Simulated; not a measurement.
PBE against CCSD(T) for GaCl. Each level is taken at its own relaxed geometries (where no basis is named, def2-TZVP; correlated levels with the program's default frozen cores; DFT functionals carry a dispersion term only where D3 is named; B3LYP without a tag has the VWN-RPA local term).

The structure compared is the lowest at CCSD(T) among those that both levels reach and that pass the checks made (modes over 15 cm⁻¹, clear bonding, no singlet with degenerate open orbitals and, where defined, T1 under 0.022 for singlets or 0.03 for open shells and <S²> within 0.1 of the pure value). Its geometry at CCSD(T):

```xyz
2

Ga    -0.6677    -0.6180    -0.6288
Cl     0.6677     0.6180     0.6288
```
Charge 0, spin multiplicity 1.

```csv
quantity,B3LYP/6-31G*,LDA/6-31G*,PBE,r2SCAN,B3LYP (VWN5),PBE0,CCSD(T)
triplet above singlet (kcal/mol),-,87.4,…,77.5,-,79.1,79.1
mean Cl–Ga bond of the singlet (Å),2.258,2.210,…,2.208,2.239,2.216,2.212
highest mode of the singlet (cm⁻¹),342,363,…,369,350,364,374
```

Problem. Estimate the withheld PBE values from the levels shown.

Solution. 
- triplet above singlet (kcal/mol), PBE: 82.1
- mean Cl–Ga bond of the singlet (Å), PBE: 2.235
- highest mode of the singlet (cm⁻¹), PBE: 352

PBE − CCSD(T): triplet above singlet (kcal/mol) +3.0; mean Cl–Ga bond of the singlet (Å) +0.023; highest mode of the singlet (cm⁻¹) -23.

A dash: that level gave no like point that passes the checks.

Energy differences are electronic, without zero-point terms. Open shells are unrestricted. Singlets are unrestricted at LDA/6-31G*, PBE, r2SCAN, PBE0, CCSD(T), B3LYP/6-31G*, B3LYP (VWN5). CCSD(T) started from a stationary point reached with PBE0/def2-TZVP. Multiplicity 5 is left out (unconverged or unlike at the two levels, or too high above the lowest end found). The multiplicity alone is fixed; the levels may sit in different spatial states. 

CCSD(T) is a level with limits of its own, so these are differences from it and not errors. Atoms up to krypton are treated without relativity. Differences are taken before rounding.
Like structures have the same bonds, angles within 12° and torsions within 30°; open shells and d-metal species must also agree within 0.045 Å and 12 % in the top mode, and such a diatomic may not be both longer by over 0.015 Å and stiffer by over 3 % at one level, to screen out the grossest mismatches of electronic state.
Bonds are judged by distance (1.2 times the sum of covalent radii, 1.32 for bridging hydrogen, 1.5 where pieces are held stiffly; atoms across a flat four-ring of two O, N, S or halogen bridges, and doubly bridged s-block atoms, are not joined).
